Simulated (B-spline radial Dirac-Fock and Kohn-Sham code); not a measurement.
## X-ray scattering factor of Mn¹¹⁺

System: manganese as Mn¹¹⁺ in the configuration [Ne] 3s2 3p2.

Level of theory: configuration-average Dirac-Fock orbitals; a radial finite-basis atomic code. f₀ is the Fourier transform of the spherical electron density, S the Waller-Hartree incoherent function, and s = sin θ/λ.

```tsv
s (Å⁻¹)	f₀	S
0	14.000	0.000
0.07	13.887	0.152
0.08	13.852	0.198
0.1	13.770	0.306
0.13	13.617	0.506
0.16	13.428	0.748
0.19	13.208	1.024
0.24	12.781	1.539
0.29	12.296	2.093
0.36	11.558	2.880
0.45	10.580	3.824
0.55	9.551	4.719
0.68	8.402	5.656
0.83	7.368	6.535
1.03	6.333	7.553
1.27	5.328	8.639
1.56	4.247	9.749
1.92	3.135	10.795
2.37	2.203	11.654
2.92	1.608	12.278
3.6	1.283	12.756
4.43	1.076	13.157
5.46	0.873	13.497
```

f₀ starts at the number of electrons, 14, and has fallen to half at s ≈ 0.90 Å⁻¹. The sum of ⟨r²⟩ over the electrons is 3.170 bohr².

Values without a named source are computed, but for edge energies of neutral atoms, which are taken from tables.
